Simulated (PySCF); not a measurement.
C3H8OSi2. Atoms are numbered in the order given.

```xyz
14

O      2.7652     1.0078     0.9706
Si     2.4624    -0.3768     0.0896
C      0.6677    -0.6143    -0.1821
C     -0.5306    -0.7639    -0.3663
C     -1.9626    -0.8833    -0.5616
Si    -2.8719     0.7281    -0.0863
H      2.3307     1.8137     0.6673
H      3.0150    -1.4933     0.8939
H      3.1213    -0.3344    -1.2481
H     -2.3739    -1.7069     0.0486
H     -2.1975    -1.1177    -1.6150
H     -2.6244     1.0351     1.3491
H     -4.3346     0.5443    -0.3152
H     -2.3719     1.8470    -0.9321
```

Coordinates come from a B3LYP-D3(BJ)/def2-SVP optimisation. The structure was generated by enumeration, and PubChem lists no compound with its InChIKey, so it may never have been made. One conformer was computed; it need not be the lowest.

Computed with PySCF with CAM-B3LYP/def2-TZVP.

ESP charges are fitted to the potential on shells at 1.4 to 2.0 van der Waals radii. Atomic charges (e):

```
atom  Löwdin    IAO  ESP fit  meta-Löwdin  Mulliken
----  ------  -----  -------  -----------  --------
O1     -0.14  -0.80    -0.67        -0.75     -0.54
Si2     0.18   1.07     0.67         0.91      0.50
C3     -0.20  -0.43    -0.44        -0.38     -0.12
C4     -0.11   0.01     0.12         0.01     -0.07
C5     -0.37  -0.55    -0.30        -0.44     -0.43
Si6     0.31   0.69     0.36         0.54      0.26
H7      0.18   0.37     0.44         0.35      0.32
H8     -0.03  -0.15    -0.08        -0.11     -0.05
H9     -0.04  -0.17    -0.13        -0.13     -0.07
H10     0.16   0.17     0.14         0.15      0.16
H11     0.16   0.17     0.14         0.15      0.16
H12    -0.03  -0.12    -0.07        -0.09     -0.03
H13    -0.04  -0.13    -0.10        -0.10     -0.04
H14    -0.04  -0.13    -0.08        -0.10     -0.04
```

Computed Mayer and Wiberg (Löwdin basis) orders of the bonds:
| bond | Mayer | Wiberg |
|---|---|---|
| O1–Si2 | 1.16 | 1.66 |
| Si2–C3 | 0.91 | 1.18 |
| C3–C4 | 2.92 | 2.77 |
| C4–C5 | 0.96 | 1.36 |
| C5–Si6 | 0.97 | 1.10 |
| O1–H7 | 0.88 | 1.02 |
| Si2–H8 | 0.95 | 0.92 |
| Si2–H9 | 0.95 | 0.92 |
| C5–H10 | 0.95 | 0.82 |
| C5–H11 | 0.95 | 0.82 |
| Si6–H12 | 0.96 | 0.96 |
| Si6–H13 | 0.96 | 0.95 |
| Si6–H14 | 0.96 | 0.96 |
